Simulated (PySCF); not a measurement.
**NQR parameters of W(CO)6, C₆O₆W**

Cartesian coordinates in Å; atom numbers follow the order of the lines, from 1:
```xyz
13

W     0.0005   -0.0005   -0.0003
C    -0.0103   -0.0031    2.0100
O    -0.0181   -0.0046    3.1469
C     0.0098    0.0036   -2.0106
O     0.0159    0.0079   -3.1473
C     2.0110    0.0084    0.0059
O     3.1478    0.0135    0.0075
C    -2.0099   -0.0092   -0.0078
O    -3.1466   -0.0149   -0.0120
C    -0.0096    2.0099    0.0030
O    -0.0173    3.1466    0.0055
C     0.0108   -2.0105   -0.0014
O     0.0162   -3.1473    0.0004
```

Calculated values (PySCF 2.14 with density-fitted X2C routines): field gradients with picture change, PBE/x2c-SVPall-2c (x2c-SVPall-2c with s functions decontracted on W), spin–orbit X2C-1e with SNSO screening, isolated molecule, finite nuclei, GFN2-xTB geometry. The geometry comes from tight binding, so the shape of the complex may be an artefact.

Quadrupole moments (barn): 17O -0.02558.

Question: Give Vzz, the asymmetry η and eQq/h.

Answer: 
```tsv
nucleus	atoms	Vzz (au)	η	eQq/h (MHz)
17O	O3/O5/O7/O9/O11/O13	-0.150	0.00	0.90
```

Question: What do the heavy atoms' gradients become without picture change?

Answer: 
```json
{"atoms": "W1", "with picture change": "-0.164", "without": "-0.156"}
```

Vzz in au. Without picture change the untransformed operator acts on decoupled orbitals, whose amplitude near the nucleus is too large, though p and d parts of opposite sign can make the total fall.

The PySCF run behind this (13 atoms in its input) needed 3.3 min of wall time on one thread of Arm Neoverse V2, with a peak memory of 1.6 GiB. The host was shared with other jobs, which can slow a run.
